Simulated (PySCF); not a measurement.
Intended: InP (SMILES [P]=[In]), triplet, geometry from GFN2-xTB (such geometries of metal compounds can be far from the true shape) (core potentials on In), CASSCF(4,5)/def2-SVP run with PySCF.

PySCF was given this input:
```python
from pyscf import gto, scf, mcscf
import numpy

mol = gto.M(
    atom='''
In   -0.000000   -0.000000   -0.613897
P     0.000000    0.000000    2.005398
''',
    basis='def2-svp',
    ecp={'In': 'def2-svp'},
    charge=0,
    spin=2,
    verbose=4,
)

mf = scf.ROHF(mol)
mf.kernel()
mc = mcscf.CASSCF(mf, 45, 4)
mc.fix_spin_(ss=2.0)
mc.kernel()
occ = numpy.linalg.eigvalsh(mc.fcisolver.make_rdm1(mc.ci, mc.ncas, mc.nelecas))[::-1]
ss = mc.fcisolver.spin_square(mc.ci, mc.ncas, mc.nelecas)[0]
print('natural occupations', occ.round(4), ' <S^2>', round(ss, 4))
```

The log (banner, timings and long lists left out):

```
diis_space = 8
diis_damp = 0
SCF conv_tol = 1e-09
SCF conv_tol_grad = None
SCF max_cycles = 50
direct_scf = True
direct_scf_tol = 1e-13
num. doubly occ = 17  num. singly occ = 2
Set gradient conv threshold to 3.16228e-05
init E= -508.100522938893
  HOMO = -0.497892024254  LUMO = -0.378389564582442  gap/eV = 3.25183
cycle= 1 E= -528.916290937134  delta_E= -20.8  |g|= 1.44  |ddm|= 8.38
  HOMO = -0.0869384691617725  LUMO = 0.135057781309111  gap/eV = 6.04083
cycle= 2 E= -529.079333897551  delta_E= -0.163  |g|=  1.2  |ddm|=  3.2

WARN: HOMO 0.0390594707642061 >= LUMO -0.135666452510688

cycle= 3 E= -529.492919941756  delta_E= -0.414  |g|= 0.433  |ddm|= 2.12
  HOMO = -0.179678284827745  LUMO = -0.0101064721226446  gap/eV = 4.61428
cycle= 4 E= -529.808509423521  delta_E= -0.316  |g|= 0.158  |ddm|= 1.26
  HOMO = -0.128441257281709  LUMO = 0.0184320535011786  gap/eV = 3.99663
cycle= 5 E= -529.820083064871  delta_E= -0.0116  |g|= 0.0774  |ddm|= 0.194
  HOMO = -0.13667197697678  LUMO = 0.0294479383219875  gap/eV = 4.52035
cycle= 6 E= -529.824156962424  delta_E= -0.00407  |g|= 0.0268  |ddm|= 0.134
  HOMO = -0.140279048500843  LUMO = 0.0332411456677523  gap/eV = 4.72172
cycle= 7 E= -529.824821335251  delta_E= -0.000664  |g|= 0.00589  |ddm|= 0.0671
  HOMO = -0.140999233766611  LUMO = 0.0339698659476551  gap/eV = 4.76115
cycle= 8 E= -529.824868485434  delta_E= -4.72e-05  |g|= 0.000791  |ddm|= 0.0209
  HOMO = -0.141163733167403  LUMO = 0.0340583398355979  gap/eV = 4.76804
cycle= 9 E= -529.824869597556  delta_E= -1.11e-06  |g|= 0.000166  |ddm|= 0.00337
  HOMO = -0.141133733762775  LUMO = 0.0339992019708808  gap/eV = 4.76561
cycle= 10 E= -529.824869627301  delta_E= -2.97e-08  |g|= 3.79e-05  |ddm|= 0.000481
  HOMO = -0.141144650489631  LUMO = 0.0340073834157409  gap/eV = 4.76613
cycle= 11 E= -529.824869628729  delta_E= -1.43e-09  |g|= 7.75e-06  |ddm|= 0.000111
  HOMO = -0.141144709906147  LUMO = 0.0340081326239452  gap/eV = 4.76615
cycle= 12 E= -529.824869628787  delta_E= -5.76e-11  |g|= 1.27e-06  |ddm|= 2.51e-05
  HOMO = -0.141145313783503  LUMO = 0.0340082726062728  gap/eV = 4.76617
Extra cycle  E= -529.824869628788  delta_E= -7.96e-13  |g|= 5.45e-07  |ddm|= 4.29e-06
converged SCF energy = -529.824869628788
Traceback (most recent call last):
  File "input.py", line 20, in <module>
  File "site-packages/pyscf/mcscf/mc1step.py", line 870, in kernel
  File "site-packages/pyscf/mcscf/casci.py", line 878, in check_sanity
AssertionError
```

**Question.** Why isn't this the intended calculation, and what should change?

**Answer.** The active space reaches past the basis. The run stops with an error: `AssertionError`. Mend: 5 orbitals.
```diff
 mf.kernel()
-mc = mcscf.CASSCF(mf, 45, 4)
+mc = mcscf.CASSCF(mf, 5, 4)
 mc.fix_spin_(ss=2.0)
```
The mended run converges to -529.84849 Eh.
